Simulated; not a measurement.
`[SiH3]C=[Se]` + `[CH3][SbH][NH2]` → `[CH3][Sb]([NH2])[SiH3]` + `C=[Se]`  (formal exchange of groups at the Si–C bond)

Program: an electronic-structure code. Geometries: PBE0-D4/def2-TZVP. ΔE: electronic, gas phase. CCSD(T)/CBS is the MP2 limit (def2-TZVPP, def2-QZVPP) plus CCSD(T) − MP2 in def2-TZVPP, frozen cores. DFT in def2-TZVPP. B3LYP here is the variant with VWN-RPA as its local correlation; programs differ in this. def2 core potentials past Kr. For Sb, Se outer-core shells are correlated without core-valence functions, which leaves a few kJ/mol of doubt a bond. Scalar relativity is left out up to krypton. One conformer a species, not always the lowest.

(1) Is it downhill or uphill in electronic energy at CCSD(T)/CBS, and by how much? (Estimate.)

(2) What do these levels give: B3LYP-D4, PBE0, B3LYP, HF/def2-TZVPP, SCS-MP2/def2-TZVPP, CCSD/CBS(def2)? (Estimate.)

Largest T1 diagnostic among the species: 0.015.

Results:

(1) The program gave: Downhill: ΔE = -28.6 kJ/mol.

(2) Computed: B3LYP-D4 -27.7, PBE0 -30.1, B3LYP -23.9, HF/def2-TZVPP -17.1, SCS-MP2/def2-TZVPP -21.0, CCSD/CBS(def2) -27.0 kJ/mol.

The D4 term adds −3.8 kJ/mol with B3LYP and −2.5 kJ/mol with PBE0; it sums over pairs of atoms, weighted by their polarisabilities, and B3LYP, whose exchange is more repulsive, gets the larger term. In def2-TZVPP, CCSD(T) changes the Hartree–Fock value by −7.8 kJ/mol (the triples alone add −1.5 kJ/mol) and MP2 changes it by −7.4 kJ/mol.

Wall times of runs on species here (4 to 12 atoms): PBE0-D4/def2-TZVPP single point (4 runs), 0.55 to 4.5 s each on 2 to 4 threads; MP2/def2-QZVPP single point (3 runs), 22 to 27 s each on 2 to 4 threads; CCSD(T)/def2-QZVPP single point, 33 s on 4 threads; PBE0-D4/def2-TZVP vibrational analysis (3 runs), 11 s to 2.1 min each on 2 to 4 threads. They ran on Arm Neoverse V1 or Intel Xeon at 2.7 GHz. The hosts were shared, so the times are rough. The program was a development build.
